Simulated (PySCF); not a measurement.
Compound: C4H4N3O2 (doublet state).
Z-matrix (Å and degrees, GFN2-xTB geometry), rows numbered from 1:
```
C 
C   1  1.4046
O   2  1.2193  1  127.85
O   2  1.3932  1  110.38  3   179.98
C   4  1.3251  2  121.18  1  -179.92
N   5  1.3197  4  123.51  2   179.97
C   6  1.3423  5  103.40  4  -179.90
N   7  1.3145  6  114.06  5    -0.01
N   8  1.3351  7  104.11  6    -0.01
H   1  1.0737  2  119.30  3    -0.03
H   1  1.0730  2  120.03  3  -180.00
H   7  1.0694  6  122.88  5  -179.98
H   9  1.0134  5  127.44  4    -0.17
```

The hyperfine couplings belong to this conformer and change with its torsions.

As a line formula: `[CH2]C(=O)OC1=NC=NN1` [radical].

The calculation used PySCF, UKS B3LYP, pcH-1 on C H N O, non-relativistic, mean-field spin-orbit, GIAO. The structure is a single GFN2-xTB conformer in the gas phase; no vibrational or solvent corrections. Couplings are sensitive to structure, and on GFN2-xTB geometries they can be far from those on DFT ones. No stability test was run, so a lower SCF solution isn't excluded.

Principal values of hyperfine tensors in MHz (contact and dipolar terms together), for some of the nuclei:

```json
{"atom": "C1", "isotope": "13C", "A1": "-0.28", "A2": "0.19", "A3": "205.16"}
{"atom": "H11", "isotope": "1H", "A1": "-87.47", "A2": "-57.25", "A3": "-20.59"}
{"atom": "C2", "isotope": "13C", "A1": "-54.85", "A2": "-43.29", "A3": "-37.22"}
{"atom": "O3", "isotope": "17O", "A1": "-72.80", "A2": "16.52", "A3": "16.79"}
{"atom": "C5", "isotope": "13C", "A1": "-5.62", "A2": "-3.84", "A3": "-2.60"}
{"atom": "H13", "isotope": "1H", "A1": "-3.70", "A2": "-2.06", "A3": "2.18"}
{"atom": "O4", "isotope": "17O", "A1": "-16.95", "A2": "6.04", "A3": "7.42"}
{"atom": "N8", "isotope": "14N", "A1": "-0.45", "A2": "-0.38", "A3": "3.36"}
```

**Question.** Split each tensor into its isotropic and traceless parts, and turn a_iso into mT with g = 2.0038.

**Answer.** a_iso = (A1 + A2 + A3)/3, Ti = Ai − a_iso; 1 mT corresponds to 28.046 MHz.

```
atom  a_iso (MHz)  a_iso (mT)      T1      T2      T3
  C1        68.35       2.437  -68.63  -68.17  136.80
 H11       -55.10      -1.965  -32.37   -2.15   34.51
  C2       -45.12      -1.609   -9.73    1.83    7.90
  O3       -13.16      -0.469  -59.64   29.69   29.95
  C5        -4.02      -0.143   -1.60    0.18    1.42
 H13        -1.19      -0.043   -2.51   -0.87    3.37
  O4        -1.16      -0.042  -15.79    7.20    8.59
  N8         0.84       0.030   -1.29   -1.22    2.52
```

**Question.** What spin density at the nucleus of C1 lies behind its contact coupling (g_N = 1.40482)?

**Answer.** a_FC = 800.24 MHz bohr³ × g_N × ρ(0)/(2S). With a_FC = 68.35 MHz and 2S = 1, ρ(0) = 0.0608 bohr⁻³.

**Question.** H10 (1H, g_N = 5.58569) isn't in the table. Its spin density at the nucleus is -0.0123 bohr⁻³. What is its contact coupling?

**Answer.** By the same relation, a_FC = -55.0 MHz. Its full tensor has the principal values -86.74, -57.26, -20.97 MHz.

**Question.** Which nucleus of the table has the largest anisotropic coupling, and what is its form?

**Answer.** C1: -68.6, -68.2, 136.8 MHz, axial, in the ratio −1:−1:+2, the form that spin in one p orbital centred on that nucleus gives.

**Question.** What first-order splitting does C2 cause when the field lies along A1, A2 or A3 of its tensor (g taken as isotropic, no quadrupole term)?

**Answer.** 2 lines (I = 1/2), spaced by |A_i|/(g × 13.996): 1.96, 1.54, 1.33 mT along the axes of A1, A2 and A3.

Run time: the PySCF run behind this (13 atoms in its input) took 2 min of wall time on one thread of Arm Neoverse N1, with a peak memory of 0.97 GiB. The host was shared, so the time is rough.
